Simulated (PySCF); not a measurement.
The PySCF input:
```python
from pyscf import gto, scf, dft

mol = gto.Mole()
mol.atom = '''
    N    -0.01580283   -0.05413789    1.34563273
    C     0.01615760   -0.05748178   -1.39611514
    C    -0.00564971    1.08038809    0.67867227
    C    -0.01073855   -1.21450102    0.70280125
    C     0.00522650   -1.21511854   -0.66658290
    C     0.01063488    1.15308424   -0.70494403
    H     0.02873223   -0.07014958   -2.47687799
    H    -0.01085889    1.97624661    1.28640780
    H    -0.01969182   -2.10662238    1.31040635
    H     0.01865395    2.10126459   -1.22235405
'''
mol.basis = '3-21g'
mol.spin = 1
mol.verbose = 3
mol.build()

mf = dft.UKS(mol)
mf.xc = 'pbe'
mf.kernel()
```

Q: What does this run give for the number of basis functions, Mulliken (on the basis functions themselves) charges in atom order?

A: 
| Property | Value |
|---|---|
| number of basis functions | 62 |
| Mulliken (on the basis functions themselves) charges in atom order | N1 -0.49, C2 -0.24, C3 0.06, C4 -0.01, C5 0.01, C6 -0.23, H7 0.23, H8 0.23, H9 0.23, H10 0.21 |

These values belong to the state on which the SCF converged, which isn't shown to be the lowest.
